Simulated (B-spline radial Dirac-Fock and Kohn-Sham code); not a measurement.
## Auger decay of the 4s hole in Th⁵⁺

System: thorium as Th⁵⁺, [Xe] 4f14 5d10 6s2 6p5.

Calculated with an atomic code on a B-spline grid, using independent-particle rates on relativistic LDA orbitals of the hole state (multipoles up to L = 3, Coulomb Auger matrix elements, transition energies from Dirac-Fock). Kinetic energies are configuration averages from the vacuum level; the two-hole energies are estimated from single-hole states.

| transition | kinetic energy (eV) | width (meV) | share (%) |
| --- | --- | --- | --- |
| N1-N3O2 | 40.30 | 1020 | 10.3 |
| N1-N3O3 | – | 963 | 9.7 |
| N1-N3O4 | 186.0 | 849 | 8.6 |
| N1-N3O5 | 193.5 | 1070 | 10.8 |
| N1-N4O1 | 231.6 | 325 | 3.3 |
| N1-N5O1 | 269.4 | 453 | 4.6 |
| N1-N6N7 | 554.6 | 318 | 3.2 |
| N1-N7N7 | 564.9 | 277 | 2.8 |
| N1-N6O1 | 605.8 | 382 | 3.9 |
| N1-N7O1 | 615.0 | 496 | 5.0 |

A dash stands for an energy that rests on an unreliable hole state.

Coster-Kronig rates are the weakest part of this model and often come out 1.5 to 2.5 times too large. The listed channels hold 62 % of the non-radiative rate. Summed by principal shells, of 9.89 eV in all: NNO 70.2 %, NNP 14.4 %, NNN 11.5 %, NOO 3.2 %, NOP 0.7 %.
